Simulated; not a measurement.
# Which method gave which barrier?

Saddle point of CH₁₁BN₂, closed shell (CH₅B ([BH2][CH3]) + NH₃ + NH₃ → BNH₄ ([BH2][NH2]) + CH₄ + NH₃; bonds formed: C2–H7, H5–N8; dative contacts that become bonds: B1–N6; bonds broken: B1–C2, H5–N6, H7–N8), PBE0-D4/def2-TZVP structure:

B1  (-0.986, 0.266, -0.456)
C2  (0.121, -1.136, -0.936)
H3  (-1.671, 0.208, -1.454)
H4  (-1.606, -0.045, 0.545)
H5  (0.783, 0.795, 1.165)
N6  (-0.208, 1.561, -0.234)
H7  (0.331, -0.641, 0.329)
N8  (0.898, -0.182, 1.500)
H9  (-0.678, -1.819, -1.216)
H10  (0.567, -0.696, -1.828)
H11  (0.909, -1.782, -0.517)
H12  (0.140, 1.972, -1.091)
H13  (-0.805, 2.260, 0.191)
H14  (1.866, -0.415, 1.676)
H15  (0.338, -0.347, 2.325)
(Å)

Basis: def2-TZVPP, with def2-QZVPP for the basis limit; cores frozen in the correlated methods. B3LYP uses VWN-RPA correlation. Extrapolation: Hartree–Fock as exp(−7.88 √X), correlation as X^−2.97. Four methods, as single points on the PBE0-D4 structures, gave these electronic barriers from the start structure: 40.85, 46.96, 51.62, 62.04 kcal/mol.

(1) The methods were, in alphabetical order, B3LYP-D4, BHLYP-D4, HF, PBE-D4. Which gave which? (Judge from chemistry; the calculation decides.)

The T1 diagnostic stays at or below 0.011. The end structure is not quite a true minimum (one mode of 36i cm⁻¹).

Answers

(1) Computed: PBE-D4 40.85; B3LYP-D4 46.96; BHLYP-D4 51.62; HF 62.04 kcal/mol. For comparison, CCSD(T) at an estimated basis limit (MP2 extrapolated from triple and quadruple zeta, plus CCSD(T) − MP2 in triple zeta) gives 48.47 kcal/mol.

The step is the kind of exchange with an N–H group that builds nitride films in atomic layer and chemical vapour deposition.

Labels in which every atom is bracketed show which atoms are joined, not bond orders.

For scale, one of the runs: CCSD(T)/def2-TZVPP, 278 basis functions, launched by `dft run in.yaml --threads 8 --pin off --events-out ev --progress --plain --max-ram 19148MiB`. Hardware: 8 CPU threads of an Intel Xeon Platinum 8488C, shared host. Wall time 60 s; peak host memory 8.2 GiB.
